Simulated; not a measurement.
## Match the barriers

Saddle point of CH₈O₂Si, closed shell (SiH₄O₂ ([OH][SiH2][OH]) + CH₄ → CH₆OSi ([CH3][SiH2][OH]) + H₂O; bonds formed: Si1–C7, O2–H6; bonds broken: Si1–O2, H6–C7), PBE0-D4/def2-TZVP structure:

Si1  (0.435, -0.406, -0.543)
O2  (0.751, 1.180, 0.452)
H3  (-0.587, -0.834, -1.530)
H4  (1.114, -1.446, 0.263)
O5  (1.525, 0.080, -1.723)
H6  (-0.231, 0.774, 0.793)
C7  (-1.275, -0.306, 0.810)
H8  (0.703, 1.986, -0.075)
H9  (2.400, 0.327, -1.417)
H10  (-1.318, -1.398, 0.814)
H11  (-2.159, 0.062, 0.285)
H12  (-1.358, -0.018, 1.869)
(Å)

Program: an electronic-structure code. Basis: def2-TZVPP, with def2-QZVPP for the basis limit. Cores are frozen in the correlated methods. Extrapolation: Hartree–Fock as exp(−7.88 √X), correlation as X^−2.97. Four methods, as single points on the PBE0-D4 structures, gave these electronic barriers from the start structure: 2.851, 2.966, 3.102, 4.004 eV.

**Question.** The methods were, in alphabetical order, BLYP-D4, CCSD(T), HF, PBE0-D4. Which gave which? (Judge from chemistry; the calculation decides.)

**Answer.** The calculation gives: PBE0-D4 2.851; BLYP-D4 2.966; CCSD(T) 3.102; HF 4.004 eV. For comparison, CCSD(T) at an estimated basis limit (MP2 extrapolated from triple and quadruple zeta, plus CCSD(T) − MP2 in triple zeta) gives 3.091 eV.

T1 diagnostic: at most 0.012.

Labels in which every atom is bracketed show which atoms are joined, not bond orders.

For scale, one of the runs: CCSD(T)/def2-TZVPP, 247 basis functions, launched by `dft run in.yaml --threads 4 --pin off --events-out ev --progress --plain --max-ram 9574MiB`. Time: 2.5 min of wall clock on 4 CPU threads of an Intel Xeon; the host was shared. Peak host memory: 5.2 GiB.
